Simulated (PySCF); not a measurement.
# Vertical ionisation from total energies

System: CH₃O₃Re (SMILES [CH3][Re](=[O])(=[O])=[O]), singlet, geometry from GFN2-xTB (such geometries of metal compounds can be far from the true shape) (core potentials on Re). Level: TPSS/def2-SV(P) (PySCF). Sums are taken with unrounded values, so a last digit can differ.

Total energies at one geometry, open shells unrestricted:

```tsv
state	E (Eh)
charge +0, multiplicity 1	-343.75552
charge +1, multiplicity 2	-343.33122
charge +0, multiplicity 3	-343.59668
```

The neutral's highest filled level lies at -8.25 eV.

### Question
Work out the vertical ionisation energy, the singlet-triplet gap and compare with the orbital energy.

### Answer
IP = E(+1) - E(0) = 0.42430 Eh × 27.2114 eV/Eh = 11.55 eV. The triplet lies 0.15884 Eh = 4.32 eV above the singlet. The orbital estimate -ε(HOMO) = 8.25 eV lies 3.29 eV below this method's own energy difference; for the exact functional the two agree, and approximate functionals with little or no exact exchange put the level too high. All are values of this method in this basis, for the states on which the SCF converged; none is measured.
